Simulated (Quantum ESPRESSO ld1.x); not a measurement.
Input (ld1.x (Quantum ESPRESSO 7.5)):

```
 &input
    zed=101.0,
    iswitch=1,
    rel=2,
    dft='RXC-VWN',
    config='[Kr] 4d7 5s0 5p0',
    rel_dist='energy',
    lsmall=.true.,
    prefix='ld1',
    max_out_wfc=37,
    file_charge='ld1.rho',
 /
```

Command: `OMP_NUM_THREADS=1 ld1.x < ld1.in > ld1.out`

Output (excerpt):

```
     Program LD1 v.7.5 starts

     --------------------------- All-electron run ----------------------------

     dirac relativistic calculation

     atomic number is101.00
     dft =RXC-VWN   lsd =0 sic =0 latt =0  beta=0.20 tr2=1.0E-14
     Exchange-correlation= RXC-VWN
                           (   3   2   0   0   0   0   0)
     mesh =2153 r(mesh) =  99.57185 a.u. xmin = -8.00 dx = 0.00800
     1 Ry =  13.60569312 eV, c = 137.03599908

     n l j   nl                  e(Ry)          e(Ha)          e(eV)
     Spin orbit split results
     1 0 0.5 1S 1( 2.00)    -10893.3047     -5446.6524   -148210.9609
     2 0 0.5 2S 1( 2.00)     -2300.8712     -1150.4356    -31304.9480
     2 1 0.5 2P 1( 2.00)     -2231.6296     -1115.8148    -30362.8680
     2 1 1.5 2P 1( 4.00)     -1785.8825      -892.9413    -24298.1698
     3 0 0.5 3S 1( 2.00)      -766.0456      -383.0228    -10422.5808
     3 1 0.5 3P 1( 2.00)      -735.6814      -367.8407    -10009.4549
     3 1 1.5 3P 1( 4.00)      -627.9406      -313.9703     -8543.5664
     4 0 0.5 4S 1( 2.00)      -349.1523      -174.5762     -4750.4592
     4 1 0.5 4P 1( 2.00)      -335.4985      -167.7492     -4564.6895
     4 1 1.5 4P 1( 4.00)      -300.0964      -150.0482     -4083.0196
     3 2 1.5 3D 1( 4.00)      -583.6022      -291.8011     -7940.3123
     3 2 2.5 3D 1( 6.00)      -562.8292      -281.4146     -7657.6812
     4 2 1.5 4D 1( 4.00)      -280.1551      -140.0775     -3811.7040
     4 2 2.5 4D 1( 3.00)      -273.2980      -136.6490     -3718.4084
     5 0 0.5 5S 1( 0.00)      -197.9343       -98.9672     -2693.0335
     5 1 0.5 5P 1( 0.00)      -191.3163       -95.6581     -2602.9908
     5 1 1.5 5P 1( 0.00)      -176.0257       -88.0128     -2394.9512
     Averaged results
     1 0     1S 1( 2.00)    -10893.3047     -5446.6524   -148210.9609
     2 0     2S 1( 2.00)     -2300.8712     -1150.4356    -31304.9480
     2 1     2P 1( 6.00)     -1934.4649      -967.2325    -26319.7359
     3 0     3S 1( 2.00)      -766.0456      -383.0228    -10422.5808
     3 1     3P 1( 6.00)      -663.8542      -331.9271     -9032.1959
     4 0     4S 1( 2.00)      -349.1523      -174.5762     -4750.4592
     4 1     4P 1( 6.00)      -311.8971      -155.9486     -4243.5762
     3 2     3D 1(10.00)      -571.1384      -285.5692     -7770.7336
     4 2     4D 1( 7.00)      -276.0408      -138.0204     -3755.7267
     5 0     5S 1( 0.00)      -197.9343       -98.9672     -2693.0335
     5 1     5P 1( 0.00)      -181.1225       -90.5613     -2464.2977

     final scf error:  9.5E-15 reached in  38 iterations

     Etot =  -66304.896740 Ry,  -33152.448370 Ha, -902124.077601 eV

     Ekin =   87690.020279 Ry,   43845.010139 Ha, 1193083.505863 eV
     Encl = -166062.722952 Ry,  -83031.361476 Ha,-2259398.447656 eV
     Eh   =   12714.588870 Ry,    6357.294435 Ha,  172990.794350 eV
     Exc  =    -646.782937 Ry,    -323.391469 Ha,   -8799.930159 eV
```

Run on one thread of a shared host, so times are rough (Intel(R) Xeon(R) Processor @ 2.60GHz): 0.72 s of CPU time, 0.74 s wall, 38 iterations on 2153 mesh points.
